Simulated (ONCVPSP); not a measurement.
## Building the ONCV potential for Pm (Z = 61) (PBE, scalar-relativistic).

ONCVPSP 4.0.1 was run on this input:

```
# ATOM AND REFERENCE CONFIGURATION
# atsym  z   nc   nv     iexc    psfile
  Pm 61.00    8    6        4      upf
#
#   n    l    f
    1    0    2.00
    2    0    2.00
    2    1    6.00
    3    0    2.00
    3    1    6.00
    3    2   10.00
    4    0    2.00
    4    1    6.00
    4    2   10.00
    4    3    4.50
    5    0    2.00
    5    1    6.00
    5    2    0.50
    6    0    2.00
#
# PSEUDOPOTENTIAL AND OPTIMIZATION
# lmax
    3
#
#   l,   rc,      ep,       ncon, nbas, qcut
    0    2.00    0.00    4    7    5.00
    1    2.40    0.00    4    8    6.40
    2    0.95    0.00    4    8   16.30
    3    1.00    0.00    4    9   15.70
#
# LOCAL POTENTIAL
# lloc, lpopt,  rc(5),   dvloc0
    4    5    0.85    0.00
#
# VANDERBILT-KLEINMAN-BYLANDER PROJECTORs
# l, nproj, debl
    0    2    0.70
    1    2    1.30
    2    2    2.50
    3    1    1.10
#
# MODEL CORE CHARGE
# icmod, fcfact, rcfact
    1    0.65    0.00
#
# LOG DERIVATIVE ANALYSIS
# epsh1, epsh2, depsh
   -6.00    5.00    0.04
#
# OUTPUT GRID
# rlmax, drl
    6.00    0.01
#
# TEST CONFIGURATIONS
# ncnf
    4
# nvcnf
#   n    l    f
    6
    4    2   10.00
    4    3    5.00
    5    0    2.00
    5    1    6.00
    5    2    0.00
    6    0    2.00
#
    6
    4    2   10.00
    4    3    5.00
    5    0    2.00
    5    1    6.00
    5    2    0.00
    6    0    1.00
#
    6
    4    2   10.00
    4    3    5.00
    5    0    2.00
    5    1    6.00
    5    2    0.00
    6    0    0.00
#
    6
    4    2   10.00
    4    3    5.00
    5    0    2.00
    5    1    6.00
    5    2    0.50
    6    0    1.50
#
```

Command:

```bash
oncvpsp.x < Pm.dat > Pm.out
```

The program printed (shortened: citation, most of the input echo, consistency checks and plot data are left out):

```
[... start of the log left out ...]
   4   1  6.0000   -8.91833773
   4   2 10.0000   -4.73143928   -4.72981823    1.62D-03
   4   3  5.0000   -0.29959367   -0.30014611   -5.52D-04
   5   0  2.0000   -1.76174429   -1.76086189    8.82D-04
   5   1  6.0000   -1.05558697   -1.05561066   -2.37D-05
   6   0  1.0000   -0.30540533   -0.30528465    1.21D-04

    Total energies and differences
      AE_ref= -1.00205409D+04  AE_tst= -1.00203499D+04  dif=  1.91D-01
      PS_ref= -2.88665974D+02  PS_tst= -2.88474521D+02  dif=  1.91D-01
      PSP excitation error= -5.26D-04

Test configuration 3

   n   l     f        eae           eps        diff
   1   0  2.0000-1655.10355093
   2   0  2.0000 -269.49922822
   2   1  6.0000 -240.70831965
   3   0  2.0000  -59.14099417
   3   1  6.0000  -50.10211002
   3   2 10.0000  -37.71962602
   4   0  2.0000  -12.14207123
   4   1  6.0000   -9.17693705
   4   2 10.0000   -4.99040636   -4.98890686    1.50D-03
   4   3  5.0000   -0.55824822   -0.55899230   -7.44D-04
   5   0  2.0000   -2.02301919   -2.02205097    9.68D-04
   5   1  6.0000   -1.31466065   -1.31459369    6.70D-05

    Total energies and differences
      AE_ref= -1.00205409D+04  AE_tst= -1.00199479D+04  dif=  5.93D-01
      PS_ref= -2.88665974D+02  PS_tst= -2.88072518D+02  dif=  5.93D-01
      PSP excitation error= -4.66D-04

Test configuration 4

sratom123: lschfb convergence ERROR n,l,iter=   4   3   4
```

The run stopped because the all-electron bound-state solver failed for one shell.

The run took about 4.4 s on one core of a shared server CPU.
